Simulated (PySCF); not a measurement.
Isomers of C4H11GaO, from PySCF, PBE0-D3(BJ)/def2-SVP geometry optimisation, gas phase. One conformer each, no zero-point energy, no frequencies.

Task: Which is lowest in electronic energy at this level?
A. `[CH3:1][C:2]([CH3:3])([CH3:4])[O:5][GaH2:6]` with C2–O5–Ga6–H 180° and 0°: A = 4408, B = 1192, C = 1181 MHz, dipole 1.08 D
B. `[CH2:1]=[CH:2][CH2:3][O+:4]([CH3:5])[GaH3-:6]` with C1–C2–C3–O4 126°, C2–C3–O4–C5 -66°: A = 4386, B = 1060, C = 944.6 MHz, dipole 4.53 D
C. `[GaH3-:1][O+:2]1[CH2:3][CH2:4][CH2:5][CH2:6]1` with Ga1–O2–C3–C4 -159°, O2–C3–C4–C5 33°, C3–C4–C5–C6 -39°, C4–C5–C6–O2 30°: A = 6022, B = 1137, C = 1022 MHz, dipole 5.24 D

Result: A. That is `CC(C)(C)[O][GaH2]`, 22.4 kcal/mol below the next.

```csv
SMILES,mapped SMILES,E (Eh),relative (kcal/mol),relative (kJ/mol),dipole (D)
CC(C)(C)[O][GaH2],[CH3:1][C:2]([CH3:3])([CH3:4])[O:5][GaH2:6],-2158.20145,0.0,0.0,1.08
[GaH3-][O+]1CCCC1,[GaH3-:1][O+:2]1[CH2:3][CH2:4][CH2:5][CH2:6]1,-2158.16573,22.4,93.8,5.24
C=CC[O+](C)[GaH3-],[CH2:1]=[CH:2][CH2:3][O+:4]([CH3:5])[GaH3-:6],-2158.12414,48.5,203.0,4.53
```

Run times: 3 timed runs behind this (PBE0-D3(BJ)/def2-SVP geometry optimisation; inputs of 17 atoms) took 82 s to 6.2 min of wall time each, on one thread of Intel Xeon 6975P-C (where recorded). Some hosts were shared with other jobs, which can slow a run.
